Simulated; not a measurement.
No, configuration [Rn] 5f14 7s2 (the NIST ground configuration).

All-electron calculation, non-relativistic Kohn-Sham, PBE, spin-polarised, spherical densities, point nucleus; relativity is left out, which matters for an element this heavy. Program: a radial shooting solver on a logarithmic mesh with Libxc functionals.

Energy parts (Ry):
part                        energy
total                  -65589.1695
kinetic                 65577.2194
electron-nucleus      -155705.0530
Hartree                 25572.3954
exchange-correlation    -1033.7313

Orbitals (lengths in bohr, moments of r in powers of bohr):
orbital  occ.  eigenvalue (Ry)      <r>      <r^2>   <1/r>
1s          2        -9147.537  0.01481  0.0002931   101.4
2s          2        -1619.353  0.06176   0.004465   24.16
2p          6        -1572.248  0.05201   0.003269   24.21
3s          2        -421.2969   0.1525    0.02648   9.603
3p          6        -397.7090   0.1443    0.02403   9.575
3d         10        -353.6284   0.1245    0.01800   9.539
4s          2        -111.3366   0.3196     0.1147   4.441
4p          6        -100.0386   0.3173     0.1139   4.372
4d         10        -78.86240   0.3100     0.1101   4.237
4f         14        -49.19128   0.2905    0.09752   4.036
5s          2        -24.02721   0.6426     0.4610   2.125
5p          6        -19.36605   0.6641     0.4946   2.036
5d         10        -11.05638   0.7213     0.5903   1.838
6s          2         -2.97114    1.486      2.472  0.8645
6p          6         -1.73150    1.691      3.233  0.7547
5f         14         -1.16003   0.9713      1.144   1.364
7s          2         -0.24859    4.564      23.58  0.2689

The highest occupied level is 7s at -3.382 eV. The density falls to 0.001 e/bohr^3 at r = 5.39 bohr. The electron density at the nucleus is 7.686e+05 e/bohr^3. Summed over all electrons, <r^2> = 101.1 bohr^2, which gives a Langevin (diamagnetic) susceptibility term of -80.1 x 10^-6 cm^3/mol. Virial ratio -V/T = 2.00018.

Timing: the run behind this took 0.53 s of wall time on one thread (processor not recorded).
